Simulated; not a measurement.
Reaction (formal exchange of groups at the Al–C bond): `N=[CH][AlH][F]` + `N=CNCS` → `N=C[NH][AlH][F]` + `N=CCS`

Computed with an electronic-structure code on PBE0-D4/def2-TZVP structures; ΔE is electronic, products minus reactants. CBS: MP2 limit from def2 TZ/QZ plus the TZ coupled-cluster correction, frozen cores. Functionals use def2-TZVPP. B3LYP here is the variant with VWN-RPA as its local correlation; programs differ in this. Each species was taken in one conformer, which may not be the lowest.

`N=[CH][AlH][F]`:

Cartesian coordinates in Å:
```
N 1.496 -0.183 0.846
C 0.798 -0.474 -0.180
Al -1.032 0.214 -0.438
F -1.506 1.179 0.817
H 0.984 0.433 1.484
H 1.297 -1.134 -0.902
H -2.036 -0.034 -1.627
```

`N=CNCS`:

Z-matrix (Å, degrees):
```
C
S 1 1.825
N 1 1.430 2 115.6
H 1 1.088 2 108.1 3 121.8
H 1 1.089 2 105.9 3 -121.4
H 2 1.344 1 94.2 3 -68.9
C 3 1.362 1 120.1 2 73.1
H 3 1.006 1 117.4 2 -78.8
N 7 1.272 3 122.0 1 7.8
H 7 1.095 3 113.0 1 -173.5
H 9 1.013 7 110.8 3 176.6
```

`N=C[NH][AlH][F]`:

Cartesian coordinates in Å:
```
N 1.168 1.551 0.095
C 0.025 1.222 0.524
N -0.660 0.027 0.344
Al -0.188 -1.450 -0.542
F 1.280 -1.464 -1.286
H 1.609 0.810 -0.451
H -0.524 1.956 1.120
H -1.562 0.035 0.800
H -1.148 -2.686 -0.603
```

`N=CCS`:

Cartesian coordinates in Å:
```
N 1.137 -1.430 -0.328
C 0.306 -0.663 0.232
C -0.468 0.337 -0.560
S -0.120 2.036 -0.021
H 1.586 -2.043 0.351
H 0.108 -0.664 1.313
H -0.168 0.276 -1.606
H -1.543 0.153 -0.493
H -0.837 1.998 1.113
```

Task: Is it downhill or uphill in electronic energy at CCSD(T)/CBS, and by how much? (Estimate.)

Result: The calculation gave: Downhill: ΔE = -1.32 eV.

Task: What do these levels give: r2SCAN-D4, B3LYP-D4, PBE0, B3LYP, HF/def2-TZVPP, CCSD(T)/def2-TZVPP? (An estimate is asked.)

Result: the program gave: r2SCAN-D4 -1.30, B3LYP-D4 -1.28, PBE0 -1.27, B3LYP -1.30, HF/def2-TZVPP -1.44, CCSD(T)/def2-TZVPP -1.33 eV.

Largest T1 diagnostic among the species: 0.014.

From PBE to PBE0 (25 % exact exchange), in def2-TZVPP and without D4, ΔE moves by −0.05 eV. In def2-TZVPP, CCSD(T) changes the Hartree–Fock value by +0.11 eV (the triples alone add +0.03 eV) and MP2 changes it by +0.08 eV.

Wall-clock times of runs on species here (7 to 11 atoms): PBE0-D4/def2-TZVPP single point (4 runs), 2.2 to 4.2 s each on 2 to 4 threads; B3LYP-D4/def2-TZVPP single point (4 runs), 3.4 to 6.5 s each on 2 to 4 threads; r2SCAN-D4/def2-TZVPP single point (4 runs), 3.7 to 6 s each on 2 to 4 threads; PBE0-D4/def2-TZVP relaxation (4 runs), 24 to 35 s each on 2 to 4 threads; CCSD(T)/def2-TZVPP single point (4 runs), 69 s to 1.8 min each on 2 to 4 threads; PBE0-D4/def2-TZVP vibrational analysis (3 runs), 2 to 2.8 min each on 2 threads. They ran on various AMD EPYC, Arm Neoverse and Intel Xeon processors. The hosts were shared, so the times are rough. The program was a development build.
